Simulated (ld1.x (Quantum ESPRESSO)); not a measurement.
# Building the TM potential for Ge (Z = 32) (LDA (PZ), fully relativistic).

- Element: Ge
- Generator: ld1.x (Quantum ESPRESSO) 7.5
- Type: norm-conserving Troullier–Martins (Kleinman–Bylander form)
- Functional: LDA (PZ)
- Relativity: fully relativistic
- Frozen core: [Ar] 3d10
- Valence charge: 4
- Reference configuration: 4s2 4p0 (charge +2)
- Partial waves: 4p (bound, empty): rc 2.15 bohr; 4d channel at -0.05 Ry: rc 1.90 bohr; 4s (bound): rc 1.50 bohr
- Local potential: the s channel
- Core correction: none

Open shells are filled in proportion to 2j + 1 (rel_dist='average').

All-electron outer shells of the reference configuration (LDA (PZ), scalar-relativistic, ld1.x):

```
shell  level (eV)  outermost node (bohr)  outermost maximum (bohr)
   4s      -29.63                   0.77                      1.66
   4p      -20.12                   0.82                      1.96
```

**Question.** Estimate the cutoffs (Ry, on a coarse ladder) from which the occupation-weighted sum of valence levels, in a spherical-Bessel basis at the reference potential, stays within 10 and 1 mRy of its value at 400 Ry.

**Answer.** 30 Ry and 55 Ry.

**Question.** What does a ghost test show?

**Answer.** Ghost states, extra bound levels that the all-electron valence spectrum of the same l lacks: p1/2 at -1499.4 eV, d3/2 at -370.5 eV, d5/2 at -359.8 eV. A true bound ghost makes a file unfit for plane-wave use.

**Question.** Tests: 4s2 4p2; 4s2 4p1; 4s1 4p0; 4s2 4p2.3; 4s1 4p2; 4s2 4p1.5; 4s1 4p3. Which has the largest error in its energy relative to the reference configuration, and how large is it?

**Answer.** 4s1 4p0, with +148 meV (all-electron minus pseudo) on +35.22 eV.

Timing: the calculation behind this took 2 s on one thread (processor not recorded).
